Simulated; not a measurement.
Computed order of ionisation of copernicium. At each step one electron was removed from each of the four highest sub-shells of the ion before, moves of one valence electron (up to charge 6) and the configuration listed by NIST were tried, and the lowest configuration was kept. Level of theory: Dirac Kohn-Sham, relativistic LDA (MacDonald-Vosko exchange, VWN5 correlation), spin-unpolarised, spherical densities, finite nucleus; Fermi nuclear charge, rms radius of each element as measured or else 0.836 A^(1/3) + 0.57 fm (a radial shooting solver on a logarithmic mesh with Libxc functionals). Sub-shells are occupied by j as written (lower j first in brackets).

species	lowest configuration found	margin to the next tried (eV)	IE (eV)
Cn14+	[Hg] 5f14 6p(1/2: 2, 3/2: 2)	34.776	281.39
Cn15+	[Hg] 5f14 6p(1/2: 2, 3/2: 1)	37.580	301.93
Cn16+	[Hg] 5f14 6p(1/2: 2, 3/2: 0)	40.525	366.32
Cn17+	[Hg] 5f(5/2: 6, 7/2: 7) 6p(1/2: 2, 3/2: 0)	7.007	397.02
Cn18+	[Hg] 5f(5/2: 6, 7/2: 6) 6p(1/2: 2, 3/2: 0)	7.204	428.36
Cn19+	[Hg] 5f(5/2: 6, 7/2: 5) 6p(1/2: 2, 3/2: 0)	4.684	460.33
Cn20+	[Hg] 5f(5/2: 6, 7/2: 4) 6p(1/2: 2, 3/2: 0)	0.216	488.49
Cn21+	[Hg] 5f(5/2: 6, 7/2: 4) 6p(1/2: 1, 3/2: 0)	4.410	514.12
Cn22+	[Hg] 5f(5/2: 6, 7/2: 4)	7.170	550.02
Cn23+	[Hg] 5f(5/2: 6, 7/2: 3)	8.025	584.05
Cn24+	[Hg] 5f(5/2: 6, 7/2: 2)	8.235	618.64
Cn25+	[Hg] 5f(5/2: 6, 7/2: 1)	8.447	653.80
Cn26+	[Hg] 5f(5/2: 6, 7/2: 0)	8.662	698.38
Cn27+	[Hg] 5f(5/2: 5, 7/2: 0)	7.284	735.07

Spin polarisation and multiplet splitting are left out, so open shells lie too high by an amount that depends on their filling.

Run times: 15 timed runs behind this needed 0.24 to 0.42 s of wall time each (median 0.34 s), on one thread (processor not recorded).
